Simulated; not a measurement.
Input (RI-MP2/def2-TZVPP):
A basis named .json is the Basis Set Exchange file of that set.

Input:
```yaml
crystal:
  periodic: [false, false, false]
  atoms:
    - {symbol: Ta, position_ang: [-0.00000000, -0.00000000, -0.13332908]}
    - {symbol: C, position_ang: [0.00000000, 0.00000000, 1.62217045]}
basis:
  gaussian:
    orbitals: def2-TZVPP
    fitting: {mean_field: def2-universal-jkfit, correlation: def2-TZVPP-RIFIT.json}
magnetization: {spin_polarized: true, initial_magnetization: 1}
correlation: {method: mp2, electrons: outside_noble_gas}
```

Output:

```
Functional definition: HF
integrals: 0.02 GiB planned
302 factors; integrals over basis functions are off by at most 3.2e-1 eV
260 factors; integrals over basis functions are off by at most 5.0e0 eV
mean field: 0.13 GiB planned
mean field evaluation 1: about -2544.2941 eV, gradient 5.0e1 eV
mean field evaluation 2: about -2518.5204 eV, gradient 8.3e1 eV
mean field evaluation 4: about -2557.7707 eV, gradient 1.7e0 eV
mean field evaluation 8: about -2557.7833 eV, gradient 7.9e-1 eV
mean field evaluation 16: about -2559.0201 eV, gradient 7.8e-1 eV
mean field evaluation 32: about -2511.5795 eV, gradient 7.0e2 eV
mean field evaluation 64: about -2559.3662 eV, gradient 2.7e-4 eV
mean field evaluation 96: about -2557.7230 eV, gradient 3.6e-2 eV
mean field evaluation 128: about -2557.1185 eV, gradient 1.1e0 eV
mean field evaluation 160: about -2558.5481 eV, gradient 5.2e-1 eV
mean field evaluation 192: about -2558.9300 eV, gradient 6.4e0 eV
mean field evaluation 224: about -2559.3656 eV, gradient 1.0e-1 eV
mean field evaluation 256: about -2558.6346 eV, gradient 1.1e-1 eV
mean field evaluation 288: about -2557.1441 eV, gradient 1.7e0 eV
mean field evaluation 320: about -2558.4149 eV, gradient 3.9e-1 eV
mean field evaluation 352: about -2557.8444 eV, gradient 3.2e-2 eV
mean field -2559.36616641 eV, -94.0549718150 hartree, gradient 2.1e-6 eV, S^2 2.511244; 30 other end points of the search recorded, 0 dependent functions left out
5 core orbitals not correlated
reference -2559.36616641 eV, -94.0549718150 hartree; 5, 4 occupied and 77, 78 virtual orbitals, 260 factors
second order -5.64693612 eV of doubles, -0.00000000 eV of singles
Total energy: -2565.01310254 eV, -94.2624928900 hartree
```

The spin state was set by rule; other spins were not relaxed.

The reference is the lowest unrestricted Hartree–Fock solution found. Its extra α electron is in a δ orbital (a2 in C2v), so it is of ²Δ type, whereas the ground state of TaC is ²Σ⁺.

The determinant is spin-contaminated: <S^2> is 2.51 against 0.75 for a pure state.
